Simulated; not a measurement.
Results of a calculation; reference values are marked as such.
Species: Pu I. Configuration: [Rn] 5f6 7s2. Level of theory: scalar-relativistic Kohn-Sham, PBE, spin-polarised, spherical densities, point nucleus; open shells are filled with parallel spins first (spin-orbit coupling, left out, can overturn this in heavy ions) (a radial shooting solver on a logarithmic mesh with Libxc functionals).

Normalised radial functions P(r) = r R(r), r in bohr:

```
   r/bohr * 6s up, o 7s up (the largest magnitude, 0.972, reaches the edge; | marks zero, & curves that meet)
 0.000626                             o*
  0.00102                             |o*
 0.001648                             |o *
 0.002685                             |o *
 0.004339                             |o  *
 0.007068                             |o *
  0.01142                             |o*
  0.01861                           *o|
  0.03007                        *  o |
  0.04899                         *  o|
  0.07917                             | o  *
    0.129                             | o   *
   0.2084                    *     o  |
   0.3395                            *o
   0.5531                             |   o          *
   0.8939               *        o    |
    1.456  *                      o   |
    2.353                    *        |          o
    3.834                            *|              o
    6.195                             *       o
    10.09                             *o
```

6s up: eigenvalue -50.064 eV, 5 radial nodes at r = 0.0148, 0.0611, 0.157, 0.345, 0.747 bohr, <r> = 1.41 bohr, 90 % of the charge inside 2.01 bohr. 7s up: eigenvalue -4.008 eV, 6 radial nodes at r = 0.0148, 0.0610, 0.157, 0.343, 0.727, 1.69 bohr, <r> = 4.07 bohr, 90 % of the charge inside 6.00 bohr.

Cost: the calculation behind this took 0.42 s (wall time) on one thread (processor not recorded).
